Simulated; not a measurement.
Pu26+, 68 electrons, occupied as [Xe] 4f14.

Calculated with a radial shooting solver on a logarithmic mesh with Libxc functionals: scalar-relativistic Kohn-Sham, LB94 model potential, spin-polarised, spherical densities, finite nucleus; Fermi nuclear charge, rms radius 5.8948 fm.

Energy parts (eV):
part                   energy
kinetic             947745.90
electron-nucleus  -1980369.89
Hartree             248342.92
(The LB94 potential has no energy functional, so no total or exchange-correlation energy is given.)

Orbitals (lengths in bohr, moments of r in powers of bohr):
orbital  occ.  eigenvalue (eV)      <r>       <r^4>      <r^2>
1s          2        -123241.4  0.01321   1.737e-07  0.0002457
2s          2        -23821.14  0.05540  0.00002349   0.003656
2p          6        -19780.49  0.05189  0.00002181   0.003303
3s          2        -6568.192   0.1429   0.0008242    0.02339
3p          6        -5451.580   0.1475   0.0009952    0.02524
3d         10        -4512.584   0.1342   0.0007681    0.02103
4s          2        -2181.429   0.3081     0.01630     0.1070
4p          6        -1815.844   0.3319     0.02256     0.1249
4d         10        -1458.186   0.3423     0.02743     0.1345
4f         14        -1084.508   0.3324     0.02817     0.1282
5s          2        -962.1846   0.6051      0.2267     0.4079
5p          6        -833.9779   0.6620      0.3273     0.4893

The highest occupied level is 5p at -833.98 eV. The electron density at the nucleus is 8.038e+06 e/bohr^3 (large components only). The density falls to 0.001 e/bohr^3 at r = 1.51 bohr. For comparison, the ionisation energy in NIST's Atomic Spectra Database is 820 eV (theoretical). In exact Kohn-Sham theory the highest level is minus the ionisation energy; the functional's error, spin-orbit coupling or QED terms that a run lacks, the filling of open shells and the uncertainty of a tabulated value can all part the two. Summed over all electrons, <r^2> = 8.291 bohr^2, which gives a Langevin (diamagnetic) susceptibility term of -6.57 x 10^-6 cm^3/mol.

Beside tabulated values, note that scalar-relativistic runs lack spin-orbit coupling.

The run behind this took 0.52 s of wall time on one thread (processor not recorded).
